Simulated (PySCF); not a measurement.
## Pa(82+): ionisation energy

Pa(82+) [He] 2s2 2p5 [2p1/2^2 2p3/2^3, M_J = 3/2] → Pa(83+) [He] 2s2 2p4 [2p1/2^2 2p3/2^2, M_J = 2], as a difference of total energies. All numbers are calculated (PySCF 2.14, the two-component X2C-1e Hamiltonian, in an even-tempered Gaussian basis (16 s from 78 bohr⁻², ratio 2.4; 14 p from 100 bohr⁻², ratio 2.4; 5 d from 340 bohr⁻², ratio 2.6; 4 f from 510 bohr⁻², ratio 2.6)). Correlated levels: nothing frozen; the 26 highest virtual spinors dropped. "Screened" scales the spin-orbit matrix elements by Boettger's factors to mimic the two-electron term; Breit and QED terms are absent.

| method | ionisation energy (eV) |
| --- | --- |
| GHF (spin-free) | 26092.9 |
| GMP2 (spin-free) | 26094.8 |
| GHF (screened spin-orbit) | 25109.8 |
| GMP2 (screened spin-orbit) | 25111.5 |

For this ion Breit and QED terms and the two-electron picture change, all absent here, outweigh the correlation shift from GHF to GMP2.

The spin-free rows relax to the high-spin LS determinant and lack the spin-orbit shift.

The labels give the starting determinants; with spin-orbit coupling the two ends relaxed to ⟨J²⟩ = 3.75, ⟨L²⟩ = 2.07, ⟨S²⟩ = 0.82 and ⟨J²⟩ = 6.00, ⟨L²⟩ = 3.35, ⟨S²⟩ = 1.39.

For comparison: 25080 ± 170 eV (theoretical estimate listed by NIST; NIST Atomic Spectra Database, ionization energies).
